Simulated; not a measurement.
No84+, configuration [Ar] (the NIST ground configuration).

All-electron calculation, scalar-relativistic Kohn-Sham, SCAN, spin-polarised, spherical densities, finite nucleus; meta-GGA in the generalised Kohn-Sham scheme; Fermi nuclear charge, rms radius 5.9 fm (estimated from 0.836 A^(1/3) + 0.57 fm). Program: a radial shooting solver on a logarithmic mesh with Libxc functionals.

Energy parts (eV):
part                       energy
total                  -740442.56
kinetic                 967045.33
electron-nucleus      -1761267.90
Hartree                  61297.49
exchange-correlation     -7517.48

Orbitals (lengths in bohr, moments of r in powers of bohr; <r^-3> diverges for s and p1/2):
orbital	occ.	eigenvalue (eV)	<r^-3>
1s	2	-158016.0	-
2s	2	-37010.51	-
2p	6	-31039.85	76030
3s	2	-14487.56	-
3p	6	-12790.20	22040

The highest occupied level is 3p at -12790.2 eV. For comparison, the ionisation energy in NIST's Atomic Spectra Database is 12420 eV (theoretical). In exact Kohn-Sham theory the highest level is minus the ionisation energy, but local and semilocal functionals leave it too shallow, through self-interaction and a potential that decays too fast; potentials with the right tail come closer. The electron density at the nucleus is 1.626e+07 e/bohr^3 (large components only). The density falls to 0.001 e/bohr^3 at r = 0.41 bohr.

Beside tabulated values, note that scalar-relativistic runs lack spin-orbit coupling.

Empty levels of this run are not shown, since the potential may be unsettled where no density lies.

Time and hardware: the run behind this needed 0.08 s of wall time on one thread (processor not recorded).
